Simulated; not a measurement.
`O=CB[TeH]` + `[CH3][AlH][OH]` → `OB[TeH]` + `[CH3][AlH][CH]=O`  (redistribution)

Program: an electronic-structure code. Geometries: PBE0-D4/def2-TZVP. ΔE: electronic, gas phase. CBS: MP2 limit from def2 TZ/QZ plus the TZ coupled-cluster correction, frozen cores. DFT in def2-TZVPP. B3LYP here is the variant with VWN-RPA as its local correlation; programs differ in this. HSE06 is defined as in plane-wave codes. def2 core potentials past Kr. For Te outer-core shells are correlated without core-valence functions, which leaves a few kJ/mol of doubt a bond. One conformer a species, not always the lowest.

`O=CB[TeH]`:

Cartesian coordinates in Å:
```
O 1.792 -0.354 0.564
C 0.809 0.349 0.605
B -0.194 0.514 -0.596
Te -1.634 -0.949 -1.022
H 0.590 0.929 1.538
H -0.193 1.489 -1.283
H -1.170 -1.979 0.194
```

`[CH3][AlH][OH]`:

```xyz
8

C    -1.140    0.384    0.398
Al    0.535   -0.488   -0.048
O     1.652    0.386   -0.987
H    -1.990   -0.156   -0.032
H    -1.175    1.412    0.033
H    -1.301    0.401    1.481
H     0.923   -1.961    0.405
H     2.496    0.023   -1.250
```

`OB[TeH]`:

Cartesian coordinates in Å:
```
O -0.763 -0.968 1.040
B -0.464 -0.055 0.095
Te 1.565 0.394 -0.530
H -0.020 -1.427 1.439
H -1.363 0.534 -0.422
H 1.045 1.521 -1.622
```

`[CH3][AlH][CH]=O`:

```xyz
9

C    -0.001    1.511   -0.066
Al   -0.706   -0.290   -0.230
C     0.547   -1.813    0.264
O     1.640   -1.530    0.705
H     0.044    2.005   -1.043
H     1.006    1.506    0.358
H    -0.640    2.136    0.566
H    -2.184   -0.625   -0.718
H     0.294   -2.901    0.163
```

Problem. Is it downhill or uphill in electronic energy at CCSD(T)/CBS, and by how much? (Best estimate.)

Solution. The calculation gave: Uphill: ΔE = +48.1 kJ/mol.

Problem. What do these levels give: CAM-B3LYP-D4, PBE-QIDH, BLYP, PBE0, B3LYP, HSE06? (An estimate is asked.)

Solution. The calculation gave: CAM-B3LYP-D4 44.0, PBE-QIDH 45.7, BLYP 44.2, PBE0 42.1, B3LYP 44.0, HSE06 41.8 kJ/mol.

Largest T1 diagnostic among the species: 0.017.

At CCSD(T), def2-SVP lies −18.5 kJ/mol from the extrapolated value and def2-TZVPP −1.6 kJ/mol. In def2-TZVPP, CCSD(T) changes the Hartree–Fock value by +7.1 kJ/mol (the triples alone add +0.9 kJ/mol) and MP2 changes it by +11.0 kJ/mol. Leaving LDA and LC-ωPBE aside and taking each functional with its dispersion term where it has one, the values, not all of them listed here, spread over 11.6 kJ/mol, from ωB97M-V to B97M-V.

Wall times of runs on species here (6 to 9 atoms): LC-wPBE/def2-TZVPP single point (4 runs), 2.8 to 8.6 s each; CAM-B3LYP-D4/def2-TZVPP single point (4 runs), 3.3 to 9 s each; B3LYP-D4/def2-TZVPP single point (4 runs), 4.4 to 8.5 s each; B97M-V/def2-TZVPP single point (4 runs), 10 to 18 s each; PBE0-D4/def2-TZVP relaxation (4 runs), 19 s to 5.3 min each; PBE0-D4/def2-TZVP vibrational analysis (4 runs), 98 s to 3 min each. They ran on 2 threads of various Arm Neoverse and Intel Xeon processors (where recorded). Some hosts were shared with other jobs. The program was a development build.
